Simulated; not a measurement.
All-electron atom: Np V in [Rn] 5f3. Calculated with a radial shooting solver on a logarithmic mesh with Libxc functionals: Dirac Kohn-Sham, BP86, spin-unpolarised, spherical densities, finite nucleus; open shells fill j = l - 1/2 first; Fermi nuclear charge, rms radius 5.7436 fm.

Normalised radial functions P(r) = r R(r) (large component), r in bohr:

```
   r/bohr * 5p3/2, o 6s1/2, + 6p3/2 (the largest magnitude, 1.29, reaches the edge; | marks zero, & curves that meet)
 0.001749                             & o
 0.002333                             & o
 0.003137                             +* o
 0.004183                             +* o
 0.005624                             |& o
 0.007562                             |+*o
  0.01009                             |+o*
  0.01356                             |o+  *
  0.01823                            o|  +   *
  0.02432                          o  |  +    *
  0.03269                         o   |   +   *
  0.04395                         o   |  +  *
  0.05862                            o+*
  0.07882                       *  +  |   o
   0.1051                 *      +    |     o
   0.1413                     *    +  |  o
     0.19                        o    | + *
   0.2534                     o       |      +        *
   0.3407                            o|   +       *
   0.4581                    *   +    |         o
    0.611   *               +         |         o
   0.8215  *                      &   |
    1.104          o   *              |         +
    1.473        o               *    |                  +
    1.981                 o          *|               +
    2.642                         o   *        +
    3.552                            o*  +
    4.775                             &
```

5p3/2: eigenvalue -240.96 eV, 3 radial nodes at r = 0.0616, 0.174, 0.410 bohr, <r> = 0.757 bohr, 90 % of the charge inside 1.08 bohr. 6s1/2: eigenvalue -86.446 eV, 5 radial nodes at r = 0.0151, 0.0623, 0.160, 0.352, 0.763 bohr, <r> = 1.41 bohr, 90 % of the charge inside 2.00 bohr. 6p3/2: eigenvalue -56.793 eV, 4 radial nodes at r = 0.0614, 0.172, 0.395, 0.892 bohr, <r> = 1.75 bohr, 90 % of the charge inside 2.49 bohr.

The run behind this needed 0.18 s (wall time) on one thread of Intel Xeon Platinum 8559C. The host was shared with other jobs, which can slow a run.
